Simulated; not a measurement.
Values are calculated unless marked as measured or tabulated.
Excited configurations of the protactinium ion Pa3+: one electron is placed in a higher orbital outside [Rn] 5f1. The ground configuration is [Rn] 5f2. Level of theory: Dirac Kohn-Sham, PBE, spin-unpolarised, spherical densities, finite nucleus; open shells fill j = l - 1/2 first; Fermi nuclear charge, rms radius 5.6995 fm (a radial shooting solver on a logarithmic mesh with Libxc functionals). Excitation = E - E(ground); binding = E(ion) - E, where the ion is the core of charge +4; n* = 4/sqrt(2 binding) in atomic units, and the quantum defect is n - n*.

outer orbital  excitation (eV)  binding (eV)     n*  quantum defect  eigenvalue (eV)
6d3/2                    3.056        28.100  2.783           3.217          -23.671
6f5/2                   17.815        13.341  4.039           1.961          -11.220
7s1/2                    4.689        26.467  2.868           4.132          -23.174
7p1/2                    9.324        21.831  3.158           3.842          -18.998
7d3/2                   16.831        14.324  3.898           3.102          -12.546
7f5/2                   22.351         8.805  4.972           2.028           -7.673

The Delta-SCF ionisation energy is 31.156 eV (NIST Atomic Spectra Database: 30.9 eV, semi-empirical). Self-interaction in the functional shifts the binding energies and quantum defects, so they are the method's values and not measured ones. Spin polarisation and multiplet splitting are left out, so open shells lie too high by an amount that depends on their filling.

Beside tabulated values, note that spin-unpolarised runs miss the spin-polarisation part of the exchange energy of open shells.

Timing: 8 timed runs behind this needed 0.22 to 0.36 s of wall time each (median 0.29 s), on one thread (processor not recorded).
